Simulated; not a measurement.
Ideal-gas functions of `[OH][Y]([Cl])[Cl]` at 298.15 K and 1 bar, from a frequency run at PBE0-D4/def2-TZVP.

Molar mass 176.82 g/mol, point group C2v (symmetry number 2), electronic degeneracy 1, moments of inertia 157.941, 329.598, 487.539 u Å². Harmonic wavenumbers (cm⁻¹, unscaled): 42, 80, 118, 284, 333, 375, 441, 663, 3989.

Use S(trans) = R[1.5 ln M + 2.5 ln T − 1.1517]; rotational temperatures θ = 24.2544 K / I; S(rot) = R[ln(√π/σ · √(T³/θAθBθC)) + 1.5]; for each mode x = 1.438777 ν̃/T, S = R[x/(eˣ − 1) − ln(1 − e⁻ˣ)] and H = RT x/(eˣ − 1); 1 cm⁻¹ = 0.0119627 kJ/mol; R = 8.31446 J/(mol·K).

By hand: the entropy, in J/(mol·K).

Translation 173.4. Rotation: θ = 0.1536, 0.0736, 0.0497 K, giving 113.6. Vibration, mode by mode: 21.60, 16.28, 13.11, 6.32, 5.21, 4.43, 3.45, 1.48, 0.00, in all 71.9. Electronic 0.0. Sum 358.9 J/(mol·K).

By hand: H − E and G − E in kJ/mol, counted from the electronic energy.

Zero-point energy ½ × 6325 × 0.0119627 = 37.8; thermal vibration 10.2; translation, rotation and pV give 4 RT = 9.9. H − E = 57.9 kJ/mol, and G − E = 57.9 − 298.15 × 358.9/1000 = -49.1 kJ/mol.

Vibration gives 20 % of the entropy, 51.0 J/(mol·K) of it from the modes under 150 cm⁻¹: soft modes count most, and the harmonic formula is weakest for them. The sum counts one conformer and one mirror image; others add a mixing term.

Wall times of runs on this molecule (5 atoms): PBE0-D4/def2-TZVP relaxation, 25 s; PBE0-D4/def2-TZVP vibrational analysis, 47 s. They ran on 4 threads (processor not recorded). The program was a development build.
